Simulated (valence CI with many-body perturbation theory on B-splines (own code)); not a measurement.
**Which ion has this spectrum?**

A relativistic CI+MBPT calculation for an atom or ion with 81 electrons gives these levels (cm⁻¹):

| J | Parity | E | g |
| --- | --- | --- | --- |
| 9/2 | odd | 0.0 | 0.80 |
| 7/2 | even | 21858 | 0.70 |
| 3/2 | odd | 23978 | 0.78 |
| 9/2 | even | 30582 | 0.98 |
| 3/2 | even | 36837 | 0.50 |
| 5/2 | odd | 38042 | 0.79 |
| 5/2 | even | 43464 | 1.05 |
| 11/2 | odd | 45598 | 0.98 |
| 9/2 | odd | 59527 | 1.00 |
| 13/2 | odd | 66972 | 1.02 |
| 5/2 | odd | 67320 | 1.00 |
| 3/2 | odd | 67787 | 1.31 |
| 7/2 | odd | 69632 | 1.00 |
| 5/2 | odd | 71691 | 0.82 |

The energies are calculated, and their last digits are not significant.

(1) Which is it?
A. Hs27+
B. Mt28+
C. Rg30+
D. Ds29+

## Answers

(1) A. Hs27+, ground level (5f5/2^3) J=9/2.

Run time: a run of the calculation behind this took 2.9 min of wall time on one thread of Intel Xeon Platinum 8488C (Sapphire Rapids). The host was shared with other jobs, which can slow a run.
